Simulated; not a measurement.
Correlation energies from several functionals, in hartree. Species: Ca2+ [Ar]; No [Rn] 5f14 7s2. Method: non-relativistic Kohn-Sham, PBE, spin-polarised, spherical densities, point nucleus; computed with a radial shooting solver on a logarithmic mesh with Libxc functionals. Every spin shell is full or empty, so the densities are truly spherical. Functionals are evaluated on that one density, not self-consistently.

functional      Ca2+       No
PW92         -1.5128  -10.973
VWN5         -1.5199  -11.016
Chachiyo     -1.4869  -10.863
PBE         -0.74050  -6.6148
PBEsol      -0.85854  -7.3622
P86         -0.84273  -7.4052
AM05         -1.3773  -10.394
OP (B88)    -0.76809  -5.5653
TPSS        -0.74492  -6.6121
r2SCAN      -0.73168  -6.6953
Tao-Mo      -0.68637  -6.4960

Run times: of two timed runs behind this, the shorter needed 0.2 s of wall time and the longer 0.51 s, on one thread (processor not recorded).
